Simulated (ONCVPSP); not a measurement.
Hardness and transferability of assorted potentials

Generated with ld1.x 7.5 (TM, RRKJ, ultrasoft, PAW), atompaw 4.2 or ONCVPSP 4.0.1. The cutoff is in Ry: for ld1.x and atompaw files where the sum of valence levels is converged to 10 mRy in a Bessel basis, for ONCV files where the hardest occupied wave has 1 mHa per electron of residual kinetic energy. The error is the largest all-electron minus pseudo excitation energy over each file’s own four to seven test configurations (ionisations up to +4, promotions, holes and added fractions of an electron), all of which were solved. The labels leave out finer settings (local radius, basis sizes, second energies), which also bear on the numbers. Spin-polarised tests are not counted. The rows are a selection from randomly drawn settings: files with unsolved tests, undetermined cutoffs or missed reference levels are left out.

A true bound ghost makes a file unfit for plane-wave use even where its test errors are small: the radial tests pick states by their node count and pass the ghost by.

```csv
element,potential,cutoff (Ry),largest error (meV),bound ghosts
Mg,"ONCV, PBE, scalar-relativistic, rc 1.45/0.80 (sp), local smoothed, core correction yes, reference 2s2 2p6 3s2, qcut 7.2/13.4, projectors 2/3",180,-1.5,none
Cl,"ONCV, PBE, non-relativistic, rc 0.80/0.65 (sp), local smoothed, core correction yes, reference 2s2 2p6 3s1.5 3p5.5, qcut 16.7/20.5, projectors 3/2",344,+4.2,none
Cu,"ONCV, PBE, scalar-relativistic, rc 0.75/1.45/1.00 (spd), local smoothed, core correction yes, reference 3s2 3p6 3d10 4p1, qcut 9.3/7.7/18.7, projectors 1/2/2",744,+354,none
Tc,"ONCV, PBE, scalar-relativistic, rc 1.75/1.35/1.45 (spd), local smoothed, core correction no, reference 4s2 4p6 4d5 5s2, qcut 8.6/5.3/7.5, projectors 2/1/2",114,+81,none
Rh,"ONCV, LDA (Perdew-Wang 92), scalar-relativistic, rc 1.65/1.40/1.50 (spd), local smoothed, core correction yes, reference 4s2 4p6 4d6, qcut 7.8/9.8/12.1, projectors 2/2/1",66,+16,none
Au,"ONCV, PBE, scalar-relativistic, rc 1.38/0.98/0.98 (spd), local d, core correction no, reference 5s2 5p6 5d9, qcut 6/6.2/9.2, projectors 2/2/0",381,+21,none
Th,"ONCV, LDA (Perdew-Wang 92), scalar-relativistic, rc 3.50/2.00/3.95/3.25 (spdf), local smoothed, core correction no, reference 6p6 6d2 7s2, qcut 1.5/4.9/3.6/3.6, projectors 1/1/2/3",23,+39,s
```

Fill in the row for Pt: ONCV, PBEsol, fully relativistic, rc 1.30/1.40/1.70/0.55 (spdf), local smoothed, core correction yes, reference 4f14 5s2 5p6 5d9, qcut 7.6/12.5/8.5/35.1, projectors 2/2/1/2.

cutoff 931 Ry, largest error +1.1 meV, bound ghosts: s, p3/2, d5/2, p1/2, d3/2.

Fill in the row for Pt: ONCV, LDA (Perdew-Zunger), scalar-relativistic, rc 1.05/1.85/1.60 (spd), local smoothed, core correction yes, reference 5s2 5p6 5d8, qcut 6.9/5.8/5.6, projectors 2/2/2.

cutoff 200 Ry, largest error -7.5 meV, bound ghosts: none.

Time and hardware: 9 timed runs behind this took 2.9 to 17 s of wall time each (median 5.1 s), on one thread (processor not recorded).
